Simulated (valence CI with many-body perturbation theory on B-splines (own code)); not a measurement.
Values are calculated unless marked as measured or tabulated.
## Sensitivity of CI+MBPT for Db

Level of theory: valence CI with perturbative core correlation (CI+MBPT): five valence electrons over a frozen Dirac-Fock core [Rn] 5f14, radial functions for each j: 6 s, 6 p, 5 d, 5 f, 1 g, with the one-electron correlation potential Σ1, the two-electron term Σ2, the three-electron term Σ3, Breit, model QED; selected CI, second order for the rest, scaled by the run's own slope (own B-spline code, finite nucleus).

With an open or low-lying d shell, typical errors are a few hundred cm⁻¹, and configurations can be misplaced against each other by 1,000 to 3,000. Among the levels kept, up to 1500 cm⁻¹ of a level comes from second order outside the variational space, and about a tenth of that is noise between levels of different J, which matters for small intervals.

The reference run has the lowest level (6d3/2^3 7s^2) J=3/2 and an ionisation energy of 6.99207 eV. Its largest variational space holds 10000 state functions.

Levels are named by their leading jj configuration (3d3/2^4 stands for four electrons in 3d with j = 3/2), which in mixed levels can hold well under half, so a name can repeat and another be missing. Letters in brackets count levels of one name in rising energy.

Changed runs:
A. highest l with Σ1, explicit Σ2 and valence Breit (higher l get mean screening factors) 3 → 0
B. scale of Σ1 1 → 0; scale of Σ2 1 → 0; three-electron term on → off; logarithmic knot step 0.27 → 0.4
C. screening of Σ1 on → off
D. closed core [Rn] 5f14 → [Rn] 5f14 6d1 (bad on purpose)

Excitation energies of the reference run in cm⁻¹, and shifts in cm⁻¹:

```tsv
Level	Reference	A	B	C
(6d3/2^2 6d5/2 7s^2) J=5/2	4689	-837	-843	+938
(6d3/2^2 7s^2 7p1/2) J=5/2	7456	-6740	-6622	-389
(6d3/2^2 6d5/2 7s^2) J=3/2	7678	-978	-1084	+823
(6d3/2^2 6d5/2 7s^2) J=7/2	7823	-1476	-1484	+1195
(6d3/2^2 6d5/2 7s^2) J=1/2	8291	-385	-670	+880
(6d3/2^2 6d5/2 7s^2) J=9/2	9597	-1819	-1818	+1124
(6d3/2^2 7s^2 7p1/2) J=3/2	12157	-5350	-5704	-31
(6d3/2 6d5/2^2 7s^2) J=5/2 [a]	13661	-2311	-2322	+1592
(6d3/2^2 7s^2 7p1/2) J=1/2	13725			+272
(6d3/2 6d5/2^2 7s^2) J=7/2	13963	-2819	-2827	+1738
(6d3/2 6d5/2^2 7s^2) J=3/2	15232	-2921	-3078	+1881
(6d3/2 6d5/2^2 7s^2) J=9/2	15478	-2895	-2862	+1885
Ionisation energy (eV)	6.99207	-0.10446	-0.60882	+0.10981
```

A blank means that the level has no clear partner in that run.

Run D: It gave no result: the perturbation theory needs a core of closed shells. The program said: "the core must hold closed shells only".

Run times: 4 of the runs behind this took 59 to 83 s of wall time each, on one thread of AMD EPYC 9R45 (Zen 5). The hosts were shared with other jobs, which can slow a run.
